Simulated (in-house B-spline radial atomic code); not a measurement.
Inner-shell binding energies (edges) and X-ray emission energies of free atoms and ions, as differences of relaxed hole-state energies with first-order Breit, QED and recoil terms, without correlation or multiplet splittings, in NIST's listed ground configurations. For neutral atoms such line energies lie within some 1 to 5 eV of tabulated X-ray lines (up to 20 eV for the heaviest). K = 1s, L1 = 2s, L2 = 2p1/2, M3 = 3p3/2, M5 = 3d5/2. A dash marks a subshell that is part filled or wasn't run, or a line left out. Computed with an all-electron radial atomic-structure program (B-spline basis): Dirac-Hartree-Fock, average of the configuration, finite nuclei.

```json
{"ion": "Rn", "configuration": "[Xe] 4f14 5d10 6s2 6p6", "L1 edge (eV)": "18061.3", "M5 edge (eV)": "2893.03", "K-L2 (eV)": "81061.4", "K-M3 (eV)": "94854.7"}
{"ion": "Fr+", "configuration": "[Xe] 4f14 5d10 6s2 6p6", "L1 edge (eV)": "18652.6", "M5 edge (eV)": "3009.01", "K-L2 (eV)": "83223.6", "K-M3 (eV)": "97460.6"}
{"ion": "Ra2+", "configuration": "[Xe] 4f14 5d10 6s2 6p6", "L1 edge (eV)": "19259.5", "M5 edge (eV)": "3128.72", "K-L2 (eV)": "85424.9", "K-M3 (eV)": "100117"}
{"ion": "Ac3+", "configuration": "[Xe] 4f14 5d10 6s2 6p6", "L1 edge (eV)": "19883", "M5 edge (eV)": "3251.94", "K-L2 (eV)": "87669.5", "K-M3 (eV)": "102829"}
```

Time and hardware: 24 timed runs behind this needed 1.5 to 2.9 s of wall time each (median 1.6 s), on one thread (processor not recorded).
